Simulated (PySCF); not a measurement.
Isomers of C5H8F2OSi, mass 150.031 u with the commonest isotopes. Theory: PBE0/pcSseg-1 in PySCF (dipole) on a GFN2-xTB geometry, gas phase. One conformer each, none proved a minimum here; rigid rotors.

Task: Order these by rotational constant C, smallest first.
A. `[CH2:1]=[C:2]1[C@@H:3]([CH2:4][F:5])[C@H:6]1[O:7][SiH2:8][F:9]` with C2–C3–C4–F5 -98°, C3–C6–O7–Si8 89°, C6–O7–Si8–F9 -69°
B. `[CH3:1][Si@@H:2]1[CH:3]=[CH:4][O:5][C@H:6]1[CH:7]([F:8])[F:9]` with O5–C6–C7–F8 -169°
C. `[F:1][CH2:2][C@@H:3]1[CH:4]=[CH:5][Si@@H:6]([CH2:7][F:8])[O:9]1` with F1–C2–C3–C4 -66°, C5–Si6–C7–F8 -93°
D. `[CH3:1][O:2][Si@H:3]1[CH2:4][C:5]([CH2:6][F:7])=[C:8]1[F:9]` with C1–O2–Si3–C4 -176°, C4–C5–C6–F7 -33°

Result: C (589.6 MHz), D (610.4 MHz), A (828.5 MHz), B (907.7 MHz).

Task: Order these by rotational constant A, largest first.
A. `[CH3:1][Si@@H:2]1[CH:3]=[CH:4][O:5][C@H:6]1[CH:7]([F:8])[F:9]` with O5–C6–C7–F8 -169°
B. `[CH3:1][O:2][Si@H:3]1[CH2:4][C:5]([CH2:6][F:7])=[C:8]1[F:9]` with C1–O2–Si3–C4 -176°, C4–C5–C6–F7 -33°
C. `[F:1][CH2:2][C@@H:3]1[CH:4]=[CH:5][Si@@H:6]([CH2:7][F:8])[O:9]1` with F1–C2–C3–C4 -66°, C5–Si6–C7–F8 -93°

Result: C (4342 MHz), B (2625 MHz), A (1799 MHz).

Task: Order these by out-of-plane moment Σ m c² = (Ia + Ib − Ic)/2, largest first.
A. `[CH2:1]=[C:2]1[C@@H:3]([CH2:4][F:5])[C@H:6]1[O:7][SiH2:8][F:9]` with C2–C3–C4–F5 -98°, C3–C6–O7–Si8 89°, C6–O7–Si8–F9 -69°
B. `[F:1][CH2:2][C@@H:3]1[CH:4]=[CH:5][Si@@H:6]([CH2:7][F:8])[O:9]1` with F1–C2–C3–C4 -66°, C5–Si6–C7–F8 -93°
C. `[CH3:1][Si@@H:2]1[CH:3]=[CH:4][O:5][C@H:6]1[CH:7]([F:8])[F:9]` with O5–C6–C7–F8 -169°

Result: A (100.90 u·Å²), C (67.72 u·Å²), B (29.62 u·Å²).

| SMILES | point group | Ia (u·Å²) | Ib (u·Å²) | Ic (u·Å²) | κ | μa (D) | μb (D) | μc (D) |
| --- | --- | --- | --- | --- | --- | --- | --- | --- |
| C[Si@@H]1C=CO[C@H]1C(F)F | C1 | 280.98 | 411.24 | 556.79 | -0.28 | 1.57 | 0.04 | 1.09 |
| C=C1[C@@H](CF)[C@H]1O[SiH2]F | C1 | 276.84 | 534.98 | 610.01 | -0.77 | 1.55 | 2.04 | 0.91 |
| FC[C@@H]1C=C[Si@@H](CF)O1 | C1 | 116.40 | 800.05 | 857.21 | -0.98 | 0.38 | 0.16 | 0.64 |
| CO[Si@H]1CC(CF)=C1F | C1 | 192.51 | 694.63 | 827.99 | -0.88 | 2.66 | 0.10 | 0.24 |

Timing: 4 timed runs behind this (PBE0/pcSseg-1 NMR shielding; inputs of 17 atoms) took 21 s to 1.7 min of wall time each, on one thread of various AMD EPYC and Arm Neoverse processors. The hosts were shared, so the times are rough.
